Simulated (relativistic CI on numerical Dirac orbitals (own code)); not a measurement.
Radial Dirac CI calculation of Lr III.

Command:

```sh
python run_levels.py task.json out
```

Input:

```
atom Lr  Z=103  charge=2  electrons=101
nucleus A=266  rms_radius_fm=5.3519
hamiltonian dirac-coulomb  breit=off  qed=off  c_scale=1
orbitals kli  potential=per-configuration
slater_scale 1
correlation none
mixing on
grid step=0.0125 r_max=107.9
scf mixing=0.4 start=green max_iterations=150 tolerance=2e-08 node_fill=0.05
configurations
  [Rn] 5f14 7s
  [Rn] 5f14 6d
  [Rn] 5f14 7p
  [Rn] 5f14 7d
  [Rn] 5f14 7f
end
```

Output:

```
SCF 1: [Rn] 5f14 7s
 iter      energy (Ha)   residual   last orbital (Ha)
    1    -37648.302256   3.26e+00     -1.41220
    2    -37708.570212   1.24e+00     -0.91586
    3    -37712.767990   4.83e-01     -0.80405
    4    -37713.555816   2.52e-01     -0.78215
    5    -37713.687884   6.98e-02     -0.76678
    6    -37713.682900   2.91e-02     -0.75844
    7    -37713.690522   4.88e-03     -0.76042
    8    -37713.692777   4.37e-03     -0.76105
    9    -37713.691862   8.31e-05     -0.76062
   10    -37713.691847   5.09e-06     -0.76060
   11    -37713.691845   4.22e-07     -0.76060
   12    -37713.691845   1.46e-06     -0.76060
   13    -37713.691845   6.65e-09     -0.76060
SCF 2: [Rn] 5f14 6d
 iter      energy (Ha)   residual   last orbital (Ha)
    1    -37647.016644   3.27e+00     -1.88836
    2    -37708.490609   1.23e+00     -0.89612
    3    -37712.657476   4.87e-01     -0.72017
    4    -37713.452907   2.54e-01     -0.69962
    5    -37713.591666   7.43e-02     -0.67363
    6    -37713.588899   2.92e-02     -0.65928
    7    -37713.596769   3.34e-03     -0.66325
    8    -37713.598541   4.54e-03     -0.66439
    9    -37713.597680   2.25e-04     -0.66364
   10    -37713.597642   3.04e-05     -0.66360
   11    -37713.597635   7.11e-07     -0.66359
   12    -37713.597636   1.45e-06     -0.66359
   13    -37713.597635   2.32e-09     -0.66359
SCF 3: [Rn] 5f14 7p
 iter      energy (Ha)   residual   last orbital (Ha)
    1    -37648.421423   3.25e+00     -0.84306
    2    -37708.324743   1.24e+00     -0.59355
    3    -37712.561843   4.82e-01     -0.53876
    4    -37713.344284   2.39e-01     -0.52651
    5    -37713.468195   6.17e-02     -0.51952
    6    -37713.464182   2.83e-02     -0.51503
    7    -37713.471664   2.71e-03     -0.51582
    8    -37713.473023   3.18e-03     -0.51593
    9    -37713.472413   9.82e-05     -0.51579
   10    -37713.472387   3.39e-05     -0.51578
   11    -37713.472393   1.93e-06     -0.51578
   12    -37713.472393   1.96e-06     -0.51578
   13    -37713.472393   6.74e-09     -0.51578
SCF 4: [Rn] 5f14 7d
 iter      energy (Ha)   residual   last orbital (Ha)
    1    -37648.617988   3.25e+00     -0.46922
    2    -37708.107360   1.24e+00     -0.36073
    3    -37712.356703   4.79e-01     -0.33172
    4    -37713.145519   2.33e-01     -0.32762
    5    -37713.255526   4.94e-02     -0.32270
    6    -37713.249421   3.11e-02     -0.32016
    7    -37713.256883   7.72e-03     -0.32072
    8    -37713.258697   4.60e-04     -0.32088
    9    -37713.258856   2.52e-04     -0.32090
   10    -37713.258812   2.92e-05     -0.32089
   11    -37713.258807   1.22e-06     -0.32089
   12    -37713.258807   7.43e-07     -0.32089
   13    -37713.258807   2.66e-08     -0.32089
   14    -37713.258807   1.87e-08     -0.32089
SCF 5: [Rn] 5f14 7f
 iter      energy (Ha)   residual   last orbital (Ha)
    1    -37648.580219   3.24e+00     -0.24137
    2    -37707.955031   1.24e+00     -0.18660
    3    -37712.207256   4.85e-01     -0.18042
    4    -37712.985305   2.38e-01     -0.18006
    5    -37713.109814   6.09e-02     -0.17910
    6    -37713.106562   2.64e-02     -0.17857
    7    -37713.114042   7.14e-04     -0.17872
    8    -37713.114063   3.39e-04     -0.17870
    9    -37713.114084   9.21e-05     -0.17868
   10    -37713.114080   7.37e-05     -0.17868
   11    -37713.114068   5.24e-06     -0.17868
   12    -37713.114066   4.02e-07     -0.17868
   13    -37713.114067   1.77e-08     -0.17868
orbital energies (Ha): 5d3/2 -6.8360  5d5/2 -6.2112  5f5/2 -1.1778  5f7/2 -1.0818  6s -3.2770  6p1/2 -2.3180  6p3/2 -1.6303  7s -0.7606
configuration averages (Ha): Dirac-Coulomb, Breit, QED
  7s                          -37713.691845    0.000000    0.000000
  6d                          -37713.597635    0.000000    0.000000
  7p                          -37713.472393    0.000000    0.000000
  7d                          -37713.258807    0.000000    0.000000
  7f                          -37713.114067    0.000000    0.000000
levels: no., configuration, term, J, E (cm-1), weight
   1 7s                     2S   1/2              0.0  1.00
   2 6d                     2D   3/2          18089.5  1.00
   3 6d                     2D   5/2          22390.2  1.00
   4 7p                     2P*  1/2          38670.3  1.00
   5 7p                     2P*  3/2          52911.0  1.00
   6 7d                     2D   3/2          94112.2  1.00
   7 7d                     2D   5/2          95670.8  1.00
   8 7f                     2F*  5/2         126793.2  1.00
   9 7f                     2F*  7/2         126818.1  1.00
lowest total energy -37713.691845 Ha
end: converged
```

Against the reference input this run has: QED terms off, Breit term off, nuclear radius 5.3519 fm. The reference run ends at -37607.692974 Ha with Breit and QED terms. With a changed speed of light or nuclear radius the levels are not those of the real ion, and the QED model is not rescaled.

With so few configurations and no correlation, terms lie too far apart (by 10 to 50 % or more near neutrality), their order can be wrong, and levels of other configurations are missing.
